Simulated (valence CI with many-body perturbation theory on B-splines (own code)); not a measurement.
**Rg¹⁰⁴⁺ in brief**

Computed by relativistic CI+MBPT: five valence electrons over a frozen Dirac-Fock core [He], a basis of 11 s, 11 p, 10 d, 8 f, 5 g, 2 h functions for each j, with the one-electron correlation potential Σ1 (screened to all orders), the two-electron term Σ2, the three-electron term Σ3, Breit, model QED; selected single and double excitations, second order for the rest, scaled by the run's own slope (own B-spline code, finite nucleus).

No measured spectrum was set against this ion. As an estimate, large intervals hold to a few tenths of a per cent, small ones and those within an open d or f shell to about a per cent. Among the levels kept, up to 5000 cm⁻¹ of a level comes from second order outside the variational space, and about a tenth of that is noise between levels of different J, which matters for small intervals. The start configuration was taken from a lighter ion of the sequence.

Levels are named by their leading jj configuration (3d3/2^4 stands for four electrons in 3d with j = 3/2), which in mixed levels can hold well under half, so a name can repeat and another be missing.

Rates and lifetimes use the calculated energies. Strong lines usually hold to 10 to 20 %, long lifetimes can be off by a factor of two.

Question: What is the ground level?

Answer: (2s^2 2p1/2^2 2p3/2) J=3/2, composition 50 % 2s2 2p3 2P° + 28 % 2s2 2p3 2D° + 23 % 2s2 2p3 4S°, g = 1.252.

Question: Among levels below 2693.0 Ry, which E1 lines absorb most strongly from the ground level?

Answer: to (2s^2 2p1/2^2 3d5/2) J=5/2 at 0.05430 nm, f = 0.526; to (2s^2 2p1/2 2p3/2 3d3/2) J=5/2 at 0.03771 nm, f = 0.372; to (2s 2p1/2^2 2p3/2^2) J=3/2 at 0.1087 nm, f = 0.299.

Question: How well does LS coupling describe the low levels?

Answer: Among the lowest 20 levels the leading LS term, summed over configurations, holds 61 % on average. For single configurations the figures are 61 % in LS and 100 % in jj coupling. Terms mix most in the J = 3/2 level at 1621.2 Ry, where the leading one holds 37 %.

Question: Where does the other parity begin?

Answer: At (2s 2p1/2^2 2p3/2^2) J=5/2, 823.3 Ry.

Question: What is the ionisation energy?

Answer: 39830 eV.

Run time: the run behind this took 84 s of wall time on one thread of Arm Neoverse V1. The host was shared with other jobs, which can slow a run.
